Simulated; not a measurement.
A set of 12 reactions (ligand exchange), with CCSD(T)/CBS values in kJ/mol:

```tsv
reaction	ΔE
`CCN[SiH2]Cl` + `N[SiH2]N` → `N[SiH2]N[SiH2]Cl` + `CCN`	-5.4
`PO[AsH2]` + H₂Se → `P[SeH]` + `O[AsH2]`	-32.2
`[SH][Ge]([Cl])([Cl])[Cl]` + `CCNC` → `CC[N](C)[Ge]([Cl])([Cl])[Cl]` + H₂S	16.7
`CC[SiH2][SiH2]F` + H₂S → `CC[SiH2]S` + `F[SiH3]`	-68.7
`[CH3][GeH2][CH2]N` + H–F → `[CH3][GeH2][F]` + CH₃NH₂	-81.2
`CB(Cl)Br` + `O[SiH3]` → `CB(Cl)O[SiH3]` + HBr	-61.9
`BCOCO` + `NCCN` → `BNCCN` + `COCO`	-161.0
`[OH][Ga]([OH])[Cl]` + CH₃OH → `C[O][Ga]([OH])[OH]` + HCl	61.8
`[AlH2][O]C[SiH2][SiH3]` + `OBO` → `OBO[SiH2][SiH3]` + `C[O][AlH2]`	-97.8
`O=C=N[SiH2]O` + `OC(O)F` → `O[SiH2]OC(O)F` + `N=C=O`	-9.3
`[SiH3][NH][SnH2][SiH3]` + `[OH][In]([Cl])[Cl]` → `[SiH3][O][In]([Cl])[Cl]` + `[SiH3][NH][SnH3]`	-67.6
`CC[Si]O` + H₂S → `CC[Si]S` + H₂O	21.5
```

Program: an electronic-structure code. Geometries: PBE0-D4/def2-TZVP. ΔE: electronic, gas phase. CCSD(T)/CBS adds triple-zeta CCSD(T) − MP2 to the extrapolated MP2 energy (def2 sets, frozen cores). This one scheme is used for every species. Functionals use def2-TZVPP. Elements past krypton have def2 core potentials. For As, Br, Ga, Ge, In, Se, Sn outer-core shells are correlated without core-valence functions, which leaves a few kJ/mol of doubt a bond. Scalar relativity is left out up to krypton. Each species was taken in one conformer, which may not be the lowest.

Task: Give the mean, mean absolute and largest difference (level minus CCSD(T)/CBS, kJ/mol) for: r2SCAN-D4, PBE0-D4, ωB97X-V, ωB97M-V, B2PLYP, r2SCAN, PBE0, HF/def2-TZVPP, CCSD/def2-TZVPP, CCSD(T)/def2-TZVPP, HF/def2-QZVPP, MP2/def2-QZVPP, HF/CBS(def2), CCSD/CBS(def2). (An estimate is asked.)

Result: Computed: 
```
             level  mean  mean absolute  largest
         r2SCAN-D4   0.4            4.1    -13.5
           PBE0-D4   3.6            6.3     15.1
           ωB97X-V   0.5            4.1    -14.1
           ωB97M-V   0.3            3.8    -10.0
            B2PLYP  -0.8            4.6    -16.3
            r2SCAN   0.6            4.5    -15.2
              PBE0   4.0            7.6     20.3
     HF/def2-TZVPP  -3.8           15.8    -37.1
   CCSD/def2-TZVPP  -0.9            3.4     -8.9
CCSD(T)/def2-TZVPP  -0.9            2.4      5.1
     HF/def2-QZVPP  -4.4           16.6    -39.8
    MP2/def2-QZVPP  -1.3            3.0    -10.1
      HF/CBS(def2)  -4.4           16.8    -40.2
    CCSD/CBS(def2)   0.0            2.1     -3.9
```

The largest T1 diagnostic in the set is 0.018, for `N=C=O` (customary mark 0.02).

CCSD(T)/CBS is a level of theory with its own doubt, and the functionals carry their triple-zeta basis error, so these figures describe this set and don't rank the functionals.

Wall-clock times of runs on species here (2 to 16 atoms): PBE0-D4/def2-TZVPP single point (46 runs), 0.15 to 6 s each on 2 to 4 threads, plus one NVIDIA H100 GPU for one of the runs; wB97X-V/def2-TZVPP single point (46 runs), 0.4 to 14 s each on 2 to 4 threads, plus one NVIDIA H100 GPU for one of the runs; MP2/def2-QZVPP single point (32 runs), 4.3 to 40 s each on 2 to 4 threads, plus one NVIDIA H100 GPU for 2 of the runs; PBE0-D4/def2-TZVP vibrational analysis (35 runs), 0.8 s to 6.8 min each on 2 to 4 threads, plus one NVIDIA H100 GPU for one of the runs. They ran on various AMD EPYC, Arm Neoverse and Intel Xeon processors (where recorded). Some hosts and some GPUs were shared with other jobs. The program was a development build.
